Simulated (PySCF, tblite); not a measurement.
Isomers of C6H13ClOSi, one GFN2-xTB conformer each. Single-point energies are computed at PBE0/pcSseg-1 (PySCF, gas phase, no added dispersion term), electronic only.

Problem. Rank them by PBE0/pcSseg-1 energy, lowest first (kJ/mol).
A. `[CH2:1]=[C:2]([CH3:3])[Si@@H:4]([Cl:5])[C@H:6]([CH3:7])[O:8][CH3:9]` with C1–C2–Si4–Cl5 -107°, C2–Si4–C6–C7 69°, Si4–C6–O8–C9 -158°
B. `[CH2:1]=[CH:2][SiH2:3][C@@:4]([CH3:5])([Cl:6])[CH2:7][O:8][CH3:9]` with C1–C2–Si3–C4 -128°, C2–Si3–C4–C5 172°, Si3–C4–C7–O8 40°, C4–C7–O8–C9 -168°
C. `[CH3:1][CH:2]([CH3:3])[CH2:4][C:5](=[O:6])[SiH2:7][CH2:8][Cl:9]` with C1–C2–C4–C5 70°, C2–C4–C5–O6 17°, C4–C5–Si7–C8 -178°, C5–Si7–C8–Cl9 -179°
D. `[SiH3:1][CH2:2][C@@H:3]1[CH2:4][CH2:5][C@@H:6]([Cl:7])[CH2:8][O:9]1` with Si1–C2–C3–C4 158°, C2–C3–C4–C5 -175°, C3–C4–C5–C6 54°, C4–C5–C6–Cl7 -176°, C5–C6–C8–O9 58°
E. `[CH2:1]=[CH:2][CH2:3][Si@@H:4]([Cl:5])[C@H:6]([CH3:7])[O:8][CH3:9]` with C1–C2–C3–Si4 104°, C2–C3–Si4–Cl5 59°, C3–Si4–C6–C7 179°, Si4–C6–O8–C9 -167°
F. `[CH2:1]=[C:2]([O:3][CH3:4])[Si@H:5]([Cl:6])[CH2:7][CH2:8][CH3:9]` with C1–C2–O3–C4 0°, C1–C2–Si5–Cl6 -6°, C2–Si5–C7–C8 -161°, Si5–C7–C8–C9 -63°
G. `[CH3:1][CH2:2][C@@H:3]1[CH2:4][SiH2:5][C@H:6]([Cl:7])[CH2:8][O:9]1` with C1–C2–C3–C4 -174°, C2–C3–C4–Si5 -177°, C3–C4–Si5–C6 40°, C4–Si5–C6–Cl7 82°, Si5–C6–C8–O9 52°
H. `[CH3:1][CH2:2][C@@H:3]1[CH2:4][CH2:5][C@H:6]([Cl:7])[SiH2:8][O:9]1` with C1–C2–C3–C4 -176°, C2–C3–C4–C5 180°, C3–C4–C5–C6 69°, C4–C5–C6–Cl7 68°, C5–C6–Si8–O9 32°

Solution. H (0.0), F (39.5), E (65.5), A (69.0), G (103.2), D (109.8), C (126.2), B (218.9).

As drawn, the lowest has an Si–O bond, which the highest lacks; the highest has a C=C bond outside aromatic rings, which the lowest lacks. Neighbours about 10 kJ/mol apart or less (C=CC[Si@@H](Cl)[C@H](C)OC and C=C(C)[Si@@H](Cl)[C@H](C)OC; CC[C@@H]1C[SiH2][C@H](Cl)CO1 and [SiH3]C[C@@H]1CC[C@@H](Cl)CO1) can change places with a better method, another conformer or zero-point energy. GFN2-xTB itself gives, in the same order: 0.0, 162.7, 194.2, 189.0, 177.8, 129.4, 249.8, 302.2. Both levels put the same isomer lowest; measured from each level's own lowest isomer, the values differ by up to 128.7 kJ/mol (C=CC[Si@@H](Cl)[C@H](C)OC: 194.2 against 65.5).

Problem. Which frontier levels, dipoles and rotational constants go with these structures?

Solution. 
```tsv
SMILES	HOMO (eV, PBE0/pcSseg-1)	LUMO (eV)	dipole (D)	A, B, C (MHz)
CC[C@@H]1CC[C@H](Cl)[SiH2]O1	-7.58	0.55	2.34	2088, 714.0, 639.2
C=C(OC)[Si@H](Cl)CCC	-6.91	0.20	2.33	1645, 704.2, 516.7
C=CC[Si@@H](Cl)[C@H](C)OC	-7.11	0.23	2.29	1411, 728.1, 513.1
C=C(C)[Si@@H](Cl)[C@H](C)OC	-7.43	-0.29	2.25	1347, 853.2, 671.1
CC[C@@H]1C[SiH2][C@H](Cl)CO1	-7.50	0.49	2.60	1932, 742.0, 632.4
[SiH3]C[C@@H]1CC[C@@H](Cl)CO1	-7.75	0.67	1.93	2937, 541.7, 473.4
CC(C)CC(=O)[SiH2]CCl	-6.93	-1.27	2.61	3725, 369.2, 357.2
C=C[SiH2][C@@](C)(Cl)COC	-7.58	-0.30	2.69	1347, 929.0, 721.9
```

Problem. What happens when harmonic zero-point energies from GFN2-xTB frequencies are added?

Solution. 
```csv
SMILES,ZPE (kJ/mol),electronic (kJ/mol),with ZPE (kJ/mol)
CC[C@@H]1CC[C@H](Cl)[SiH2]O1,468.7,0.0,0.0
C=C(OC)[Si@H](Cl)CCC,463.3,39.5,34.1
C=CC[Si@@H](Cl)[C@H](C)OC,459.3,65.5,56.1
C=C(C)[Si@@H](Cl)[C@H](C)OC,460.2,69.0,60.6
CC[C@@H]1C[SiH2][C@H](Cl)CO1,464.1,103.2,98.6
[SiH3]C[C@@H]1CC[C@@H](Cl)CO1,460.6,109.8,101.7
CC(C)CC(=O)[SiH2]CCl,455.3,126.2,112.8
C=C[SiH2][C@@](C)(Cl)COC,452.0,218.9,202.2
```

The zero-point energies span 16.7 kJ/mol. The order is unchanged.

Problem. As an exercise, what shares would exp(−E/RT) give at 1000 K from these electronic energies alone (no entropy, no degeneracies)?

Solution. RT = 8.314 kJ/mol: CC[C@@H]1CC[C@H](Cl)[SiH2]O1 99.1 %, C=C(OC)[Si@H](Cl)CCC 0.9 %, C=CC[Si@@H](Cl)[C@H](C)OC under 0.1 %, C=C(C)[Si@@H](Cl)[C@H](C)OC under 0.1 %, CC[C@@H]1C[SiH2][C@H](Cl)CO1 under 0.1 %, [SiH3]C[C@@H]1CC[C@@H](Cl)CO1 under 0.1 %, CC(C)CC(=O)[SiH2]CCl under 0.1 %, C=C[SiH2][C@@](C)(Cl)COC under 0.1 %.

Wall-clock times with 22 atoms in the input: PBE0/pcSseg-1 NMR shielding in PySCF (8 runs), 51 to 98 s each. They ran on one thread of various Arm Neoverse and Intel Xeon processors. The hosts were shared, so the times are rough.
